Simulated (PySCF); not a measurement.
Compound: C7H7O (doublet state).
Geometry (GFN2-xTB, Å), atoms numbered from 1 in this order:
```xyz
15
C7H7O angstrom
C      3.0730   -0.3845   -0.0919
C      2.0768    0.4028   -0.3578
C      0.6529    0.1414   -0.1200
C      0.0460   -0.9323    0.4072
C     -1.4375   -0.7890    0.4715
C     -1.7124    0.5950   -0.1209
C     -0.3513    1.1630   -0.4857
O     -0.1372    2.2419   -0.9794
H      3.2570   -1.3485    0.3213
H      2.2386    1.3801   -0.8067
H      0.5363   -1.8229    0.7610
H     -1.9254   -1.5858   -0.0946
H     -1.7849   -0.8721    1.5039
H     -2.3340    0.5540   -1.0155
H     -2.2024    1.2650    0.5856
```

The hyperfine couplings belong to this conformer and change with its torsions.

The species is `[H]/[C]=C\C1=CCCC1=O` [radical].

Computed, not measured: UKS B3LYP, pcH-1 on C H O, non-relativistic, mean-field spin-orbit, GIAO in PySCF. One conformer (not necessarily the lowest) at the GFN2-xTB geometry, without solvent, vibrations or thermal averaging. A GFN2-xTB geometry isn't a minimum of the functional, and hyperfine couplings can be far from their values at a DFT geometry. The SCF solution wasn't tested for stability.

(1) Match the computed a_iso(1H) values +123.8, +36.7, -6.1, +2.9, +0.3 MHz (means over equivalent nuclei) with the sites H9; H10; H11; H12/H13; H14/H15.

Answers

(1) 
```tsv
site	a_iso (MHz)	ρ(0) (bohr⁻³)	position	distance from C1 (Å)	bound to	spin population there	largest |T| (MHz)
H9	+36.7	+0.0082	1 bond from C1	1.06	C1	+1.07	40.5
H10	+123.8	+0.0277	2 bonds from C1, on C2 of spin population -0.18	2.08	C2	-0.18	12.3
H11	+2.9	+0.0006	4 bonds from C1	3.04	C4	-0.05	6.7
H12/H13	-6.1	-0.0014	5 bonds from C1	5.14	C5	0.00	0.8
H14/H15	+0.3	+0.0001	5 bonds from C1	5.57	C6	+0.01	1.1
```

ρ(0) is the spin density at the nucleus and T the dipolar tensor; entries for several nuclei are means. Largest spin populations (Mulliken): C1 (+1.07), C2 (-0.18) and C3 (+0.09). No atom but C1 exceeds +0.15.

Time and hardware: the PySCF run behind this (15 atoms in its input) took 69 s on one thread of Arm Neoverse V1, with a peak memory of 0.97 GiB. The host was shared with other jobs, which can slow a run.
